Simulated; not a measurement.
All-electron atom: Ts in [Rn] 5f14 6d10 7s1 7p6 (a chosen configuration; the ground configuration is not known). Method: scalar-relativistic Kohn-Sham, PBEsol, spin-unpolarised, spherical densities, point nucleus; computed with a radial shooting solver on a logarithmic mesh with Libxc functionals.

Normalised radial functions P(r) = r R(r), r in bohr:

| r | 6s | 6d |
|---|---|---|
| 0.0004298 | 0.1398 | 0.0000 |
| 0.000689 | 0.1701 | 0.0000 |
| 0.001105 | 0.2005 | 0.0001 |
| 0.001785 | 0.2238 | 0.0002 |
| 0.002862 | 0.2246 | 0.0007 |
| 0.004588 | 0.1800 | 0.0022 |
| 0.007356 | 0.0637 | 0.0069 |
| 0.01189 | -0.1284 | 0.0217 |
| 0.01906 | -0.2973 | 0.0607 |
| 0.03056 | -0.2216 | 0.1447 |
| 0.04899 | 0.2083 | 0.2564 |
| 0.07917 | 0.3931 | 0.2339 |
| 0.1269 | -0.3362 | -0.1243 |
| 0.2035 | -0.3311 | -0.3593 |
| 0.3262 | 0.8033 | 0.2513 |
| 0.5272 | -0.4336 | 0.4093 |
| 0.8452 | -1.3386 | -0.6583 |
| 1.355 | -0.4135 | -0.9629 |
| 2.172 | -0.0239 | -0.3939 |
| 3.511 | -0.0001 | -0.0547 |
| 5.628 | 0.0000 | -0.0020 |
| 9.023 | 0.0000 | 0.0000 |

6s: eigenvalue -212.55 eV, 5 radial nodes at r = 0.00877, 0.0401, 0.106, 0.231, 0.476 bohr, <r> = 0.815 bohr, 90 % of the charge inside 1.14 bohr. 6d: eigenvalue -33.047 eV, 3 radial nodes at r = 0.112, 0.281, 0.645 bohr, <r> = 1.34 bohr, 90 % of the charge inside 1.95 bohr.

Run time: the calculation behind this took 0.21 s on one thread of Arm Neoverse V2. The host was shared, so the time is rough.
